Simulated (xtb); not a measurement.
CClF (SMILES F[C]Cl), singlet, geometry from GFN2-xTB.

xtb was given this input:
```
$ xtb mol.xyz --gfn 1 --json

# file mol.xyz
3

F     -1.46348443    -0.30712072     0.00275987
C     -0.53985773     0.63598266     0.02854521
Cl     0.96532390    -0.06187114    -0.01153588
```

What does this run give for the dipole moment, partial charges in atom order, total energy, HOMO-LUMO gap?


| Property | Value |
|---|---|
| dipole moment | 1.04 D |
| partial charges in atom order | F1 -0.20, C2 0.20, Cl3 0.00 |
| total energy | -11.3982 Eh |
| HOMO-LUMO gap | 2.22 eV |
